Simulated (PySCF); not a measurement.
PySCF job for C6H14, SMILES CCCCCC, CAM-B3LYP/def2-TZVP. Geometry optimised at r2SCAN-D4/def2-SVP. The values are those of a single conformer.

```python
import numpy as np
from pyscf import gto, scf, dft, lo
from pyscf.data import radii

mol = gto.M(
    atom='''
    C     2.85760242    0.90069700   -0.35275991
    C     1.84754449    0.04500729    0.40262437
    C     0.45416841    0.06254613   -0.22202700
    C    -0.56110551   -0.78857452    0.53800378
    C    -1.94617375   -0.86220499   -0.10876732
    C    -2.67381001    0.47657906   -0.19171920
    H     2.97103035    0.55685002   -1.39442302
    H     2.53839264    1.95568043   -0.38879014
    H     3.85270226    0.86995235    0.11816115
    H     2.20814083   -0.99922862    0.45520201
    H     1.77730838    0.38934482    1.45132919
    H     0.10250608    1.10921819   -0.28124338
    H     0.51796576   -0.29275048   -1.26925963
    H    -0.66025810   -0.39968087    1.57006584
    H    -0.15846141   -1.81318537    0.64135806
    H    -1.84903571   -1.29331699   -1.12288976
    H    -2.56592498   -1.57617634    0.46226155
    H    -2.76850733    0.93954363    0.80531654
    H    -3.68977939    0.35564563   -0.59942698
    H    -2.14543570    1.19380375   -0.83978982
    ''',
    basis='def2-TZVP',
    charge=0,
    spin=0,
    max_memory=1600,
    verbose=4,
)
mf = dft.RKS(mol, xc='cam-b3lyp').density_fit(auxbasis='def2-universal-jkfit')
mf.grids.level = 3
mf.conv_tol = 1e-10
mf.max_cycle = 100
mf.kernel()
mf.analyze()

# [left out here: the lines that compute and print the populations, bond orders and multipoles]
```

It prints:

```
[...]
pop of  0 C 3dyz          0.00055
pop of  0 C 3dz^2         0.00108
pop of  0 C 3dxz          0.00089
pop of  0 C 3dx2-y2       0.00098
pop of  0 C 4dxy          0.00008
pop of  0 C 4dyz          0.00007
pop of  0 C 4dz^2         0.00026
pop of  0 C 4dxz          0.00015
pop of  0 C 4dx2-y2       0.00033
pop of  0 C 4f-3          0.00021
pop of  0 C 4f-2          0.00010
pop of  0 C 4f-1          0.00044
pop of  0 C 4f+0          0.00051
pop of  0 C 4f+1          0.00003
pop of  0 C 4f+2          0.00025
pop of  0 C 4f+3          0.00048
pop of  1 C 1s            1.99989
pop of  1 C 2s            0.99630
pop of  1 C 3s            0.00180
pop of  1 C 4s            0.00030
pop of  1 C 5s            0.00001
pop of  1 C 2px           1.00765
pop of  1 C 2py           1.08117
pop of  1 C 2pz           1.07097
pop of  1 C 3px           0.00231
pop of  1 C 3py           0.00201
pop of  1 C 3pz           0.00205
pop of  1 C 4px           0.00033
pop of  1 C 4py           0.00032
pop of  1 C 4pz           0.00036
pop of  1 C 3dxy          0.00064
pop of  1 C 3dyz          0.00063
pop of  1 C 3dz^2         0.00106
pop of  1 C 3dxz          0.00075
pop of  1 C 3dx2-y2       0.00099
pop of  1 C 4dxy          0.00028
pop of  1 C 4dyz          0.00009
pop of  1 C 4dz^2         0.00032
pop of  1 C 4dxz          0.00019
pop of  1 C 4dx2-y2       0.00028
pop of  1 C 4f-3          0.00017
pop of  1 C 4f-2          0.00012
pop of  1 C 4f-1          0.00044
pop of  1 C 4f+0          0.00044
pop of  1 C 4f+1          0.00003
pop of  1 C 4f+2          0.00018
pop of  1 C 4f+3          0.00046
pop of  2 C 1s            1.99989
pop of  2 C 2s            1.00017
pop of  2 C 3s            0.00169
pop of  2 C 4s            0.00027
pop of  2 C 5s            0.00001
pop of  2 C 2px           1.01137
pop of  2 C 2py           1.08419
pop of  2 C 2pz           1.06836
pop of  2 C 3px           0.00196
pop of  2 C 3py           0.00192
pop of  2 C 3pz           0.00188
pop of  2 C 4px           0.00042
pop of  2 C 4py           0.00031
pop of  2 C 4pz           0.00040
pop of  2 C 3dxy          0.00063
pop of  2 C 3dyz          0.00061
pop of  2 C 3dz^2         0.00105
pop of  2 C 3dxz          0.00073
pop of  2 C 3dx2-y2       0.00087
pop of  2 C 4dxy          0.00029
pop of  2 C 4dyz          0.00009
pop of  2 C 4dz^2         0.00033
pop of  2 C 4dxz          0.00020
pop of  2 C 4dx2-y2       0.00035
pop of  2 C 4f-3          0.00017
pop of  2 C 4f-2          0.00011
pop of  2 C 4f-1          0.00044
pop of  2 C 4f+0          0.00042
pop of  2 C 4f+1          0.00003
pop of  2 C 4f+2          0.00018
pop of  2 C 4f+3          0.00043
pop of  3 C 1s            1.99989
pop of  3 C 2s            1.00099
pop of  3 C 3s            0.00173
pop of  3 C 4s            0.00029
pop of  3 C 5s            0.00001
pop of  3 C 2px           1.01286
pop of  3 C 2py           1.08268
pop of  3 C 2pz           1.06697
pop of  3 C 3px           0.00217
pop of  3 C 3py           0.00201
pop of  3 C 3pz           0.00198
pop of  3 C 4px           0.00033
pop of  3 C 4py           0.00034
pop of  3 C 4pz           0.00038
pop of  3 C 3dxy          0.00075
pop of  3 C 3dyz          0.00070
pop of  3 C 3dz^2         0.00095
pop of  3 C 3dxz          0.00079
pop of  3 C 3dx2-y2       0.00084
pop of  3 C 4dxy          0.00029
pop of  3 C 4dyz          0.00011
pop of  3 C 4dz^2         0.00032
pop of  3 C 4dxz          0.00019
pop of  3 C 4dx2-y2       0.00032
pop of  3 C 4f-3          0.00012
pop of  3 C 4f-2          0.00018
pop of  3 C 4f-1          0.00046
pop of  3 C 4f+0          0.00035
pop of  3 C 4f+1          0.00004
pop of  3 C 4f+2          0.00021
pop of  3 C 4f+3          0.00044
pop of  4 C 1s            1.99989
pop of  4 C 2s            0.99696
pop of  4 C 3s            0.00180
pop of  4 C 4s            0.00031
pop of  4 C 5s            0.00001
pop of  4 C 2px           1.02660
pop of  4 C 2py           1.04172
pop of  4 C 2pz           1.09315
pop of  4 C 3px           0.00227
pop of  4 C 3py           0.00214
pop of  4 C 3pz           0.00205
pop of  4 C 4px           0.00030
pop of  4 C 4py           0.00038
pop of  4 C 4pz           0.00028
pop of  4 C 3dxy          0.00085
pop of  4 C 3dyz          0.00079
pop of  4 C 3dz^2         0.00100
pop of  4 C 3dxz          0.00074
pop of  4 C 3dx2-y2       0.00077
pop of  4 C 4dxy          0.00032
pop of  4 C 4dyz          0.00023
pop of  4 C 4dz^2         0.00019
pop of  4 C 4dxz          0.00020
pop of  4 C 4dx2-y2       0.00018
pop of  4 C 4f-3          0.00004
pop of  4 C 4f-2          0.00027
pop of  4 C 4f-1          0.00045
pop of  4 C 4f+0          0.00040
pop of  4 C 4f+1          0.00004
pop of  4 C 4f+2          0.00013
pop of  4 C 4f+3          0.00050
pop of  5 C 1s            1.99988
pop of  5 C 2s            1.02174
pop of  5 C 3s            0.00187
pop of  5 C 4s            0.00054
pop of  5 C 5s            0.00001
pop of  5 C 2px           1.10507
pop of  5 C 2py           1.05855
pop of  5 C 2pz           1.12195
pop of  5 C 3px           0.00185
pop of  5 C 3py           0.00226
pop of  5 C 3pz           0.00179
pop of  5 C 4px           0.00036
pop of  5 C 4py           0.00034
pop of  5 C 4pz           0.00019
pop of  5 C 3dxy          0.00101
pop of  5 C 3dyz          0.00087
pop of  5 C 3dz^2         0.00096
pop of  5 C 3dxz          0.00066
pop of  5 C 3dx2-y2       0.00074
pop of  5 C 4dxy          0.00012
pop of  5 C 4dyz          0.00027
pop of  5 C 4dz^2         0.00011
pop of  5 C 4dxz          0.00013
pop of  5 C 4dx2-y2       0.00028
pop of  5 C 4f-3          0.00003
pop of  5 C 4f-2          0.00029
pop of  5 C 4f-1          0.00057
pop of  5 C 4f+0          0.00038
pop of  5 C 4f+1          0.00002
pop of  5 C 4f+2          0.00015
pop of  5 C 4f+3          0.00057
pop of  6 H 1s            0.89206
pop of  6 H 2s            0.00314
pop of  6 H 3s            0.00210
pop of  6 H 2px           0.00004
pop of  6 H 2py           0.00009
pop of  6 H 2pz           0.00065
pop of  7 H 1s            0.89212
pop of  7 H 2s            0.00314
pop of  7 H 3s            0.00210
pop of  7 H 2px           0.00007
pop of  7 H 2py           0.00068
pop of  7 H 2pz           0.00003
pop of  8 H 1s            0.88736
pop of  8 H 2s            0.00329
pop of  8 H 3s            0.00211
pop of  8 H 2px           0.00060
pop of  8 H 2py           0.00003
pop of  8 H 2pz           0.00014
pop of  9 H 1s            0.90196
pop of  9 H 2s            0.00320
pop of  9 H 3s            0.00210
pop of  9 H 2px           0.00013
pop of  9 H 2py           0.00065
pop of  9 H 2pz           0.00004
pop of  10 H 1s           0.90139
pop of  10 H 2s           0.00321
pop of  10 H 3s           0.00210
pop of  10 H 2px          0.00005
pop of  10 H 2py          0.00009
pop of  10 H 2pz          0.00068
pop of  11 H 1s           0.90438
pop of  11 H 2s           0.00284
pop of  11 H 3s           0.00206
pop of  11 H 2px          0.00013
pop of  11 H 2py          0.00068
pop of  11 H 2pz          0.00005
pop of  12 H 1s           0.90682
pop of  12 H 2s           0.00302
pop of  12 H 3s           0.00210
pop of  12 H 2px          0.00005
pop of  12 H 2py          0.00010
pop of  12 H 2pz          0.00068
pop of  13 H 1s           0.90568
pop of  13 H 2s           0.00306
pop of  13 H 3s           0.00210
pop of  13 H 2px          0.00005
pop of  13 H 2py          0.00011
pop of  13 H 2pz          0.00067
pop of  14 H 1s           0.90128
pop of  14 H 2s           0.00315
pop of  14 H 3s           0.00211
pop of  14 H 2px          0.00014
pop of  14 H 2py          0.00064
pop of  14 H 2pz          0.00005
pop of  15 H 1s           0.90178
pop of  15 H 2s           0.00321
pop of  15 H 3s           0.00210
pop of  15 H 2px          0.00005
pop of  15 H 2py          0.00017
pop of  15 H 2pz          0.00061
pop of  16 H 1s           0.89697
pop of  16 H 2s           0.00333
pop of  16 H 3s           0.00211
pop of  16 H 2px          0.00028
pop of  16 H 2py          0.00035
pop of  16 H 2pz          0.00020
pop of  17 H 1s           0.89330
pop of  17 H 2s           0.00310
pop of  17 H 3s           0.00210
pop of  17 H 2px          0.00004
pop of  17 H 2py          0.00017
pop of  17 H 2pz          0.00057
pop of  18 H 1s           0.88707
pop of  18 H 2s           0.00329
pop of  18 H 3s           0.00210
pop of  18 H 2px          0.00061
pop of  18 H 2py          0.00004
pop of  18 H 2pz          0.00012
pop of  19 H 1s           0.89114
pop of  19 H 2s           0.00297
pop of  19 H 3s           0.00206
pop of  19 H 2px          0.00017
pop of  19 H 2py          0.00036
pop of  19 H 2pz          0.00029
 [note: PySCF takes these on meta-Lowdin orbitals]
 ** Mulliken atomic charges  **
charge of    0C =     -0.32148
charge of    1C =     -0.17252
charge of    2C =     -0.17977
charge of    3C =     -0.17971
charge of    4C =     -0.17497
charge of    5C =     -0.32356
charge of    6H =      0.10191
charge of    7H =      0.10186
charge of    8H =      0.10647
charge of    9H =      0.09191
charge of   10H =      0.09246
charge of   11H =      0.08986
charge of   12H =      0.08723
charge of   13H =      0.08832
charge of   14H =      0.09264
charge of   15H =      0.09207
charge of   16H =      0.09677
charge of   17H =      0.10072
charge of   18H =      0.10677
charge of   19H =      0.10302
Dipole moment(X, Y, Z, Debye): -0.02300, -0.09481,  0.03552
Mulliken charges [-0.3534 -0.1636 -0.2236 -0.1776 -0.1599 -0.3777  0.1098  0.1098  0.1195
  0.0939  0.0932  0.0989  0.0916  0.0965  0.098   0.095   0.1023  0.1094
  0.1201  0.1179] spin [0. 0. 0. 0. 0. 0. 0. 0. 0. 0. 0. 0. 0. 0. 0. 0. 0. 0. 0. 0.]
lowdin charges [-0.3204 -0.2995 -0.2744 -0.2755 -0.3003 -0.3209  0.119   0.1189  0.119
  0.1333  0.1337  0.135   0.1356  0.1353  0.1365  0.1337  0.1342  0.1196
  0.1194  0.1177] spin [0. 0. 0. 0. 0. 0. 0. 0. 0. 0. 0. 0. 0. 0. 0. 0. 0. 0. 0. 0.]
meta_lowdin charges [-0.3215 -0.1725 -0.1798 -0.1797 -0.175  -0.3236  0.1019  0.1019  0.1065
  0.0919  0.0925  0.0899  0.0872  0.0883  0.0926  0.0921  0.0968  0.1007
  0.1068  0.103 ] spin [0. 0. 0. 0. 0. 0. 0. 0. 0. 0. 0. 0. 0. 0. 0. 0. 0. 0. 0. 0.]
IAO charges [-0.4025 -0.2314 -0.2354 -0.2359 -0.2342 -0.4042  0.1297  0.1296  0.1349
  0.1201  0.1208  0.1168  0.115   0.1162  0.1208  0.1204  0.1256  0.1284
  0.1353  0.13  ] spin [0. 0. 0. 0. 0. 0. 0. 0. 0. 0. 0. 0. 0. 0. 0. 0. 0. 0. 0. 0.]
bond order C1-C2: Mayer 0.964, Wiberg (Lowdin) 1.295
bond order C1-C3: Mayer -0.017, Wiberg (Lowdin) 0.148
bond order C2-C3: Mayer 0.969, Wiberg (Lowdin) 1.219
bond order C2-C4: Mayer -0.012, Wiberg (Lowdin) 0.147
bond order C3-C4: Mayer 0.950, Wiberg (Lowdin) 1.214
bond order C3-C5: Mayer -0.011, Wiberg (Lowdin) 0.135
bond order C4-C5: Mayer 0.965, Wiberg (Lowdin) 1.226
bond order C4-C6: Mayer -0.013, Wiberg (Lowdin) 0.138
bond order C5-C6: Mayer 0.948, Wiberg (Lowdin) 1.291
bond order C1-H7: Mayer 0.978, Wiberg (Lowdin) 0.907
bond order C1-H8: Mayer 0.978, Wiberg (Lowdin) 0.907
bond order C1-H9: Mayer 0.985, Wiberg (Lowdin) 0.910
bond order C2-H10: Mayer 0.975, Wiberg (Lowdin) 0.847
bond order C2-H11: Mayer 0.972, Wiberg (Lowdin) 0.847
bond order C3-H12: Mayer 0.973, Wiberg (Lowdin) 0.840
bond order C3-H13: Mayer 0.966, Wiberg (Lowdin) 0.841
bond order C4-H14: Mayer 0.979, Wiberg (Lowdin) 0.842
bond order C4-H15: Mayer 0.974, Wiberg (Lowdin) 0.842
bond order C5-H16: Mayer 0.977, Wiberg (Lowdin) 0.848
bond order C5-H17: Mayer 0.983, Wiberg (Lowdin) 0.849
bond order C6-H18: Mayer 0.975, Wiberg (Lowdin) 0.907
bond order C6-H19: Mayer 0.981, Wiberg (Lowdin) 0.908
bond order C6-H20: Mayer 0.980, Wiberg (Lowdin) 0.906
dipole / D [-0.023  -0.0948  0.0355] traceless quadrupole (Buckingham) / D A [[-0.6112 -0.1066  0.0091]
 [-0.1066  0.1887  0.6738]
 [ 0.0091  0.6738  0.4225]]
ESP charges [-0.4721  0.1359  0.0981 -0.2298  0.1988 -0.3572  0.1035  0.106   0.1212
 -0.     -0.0091  0.01    0.0017  0.0501  0.0271 -0.0174 -0.0113  0.0923
  0.0806  0.0718]
```

The run converged.
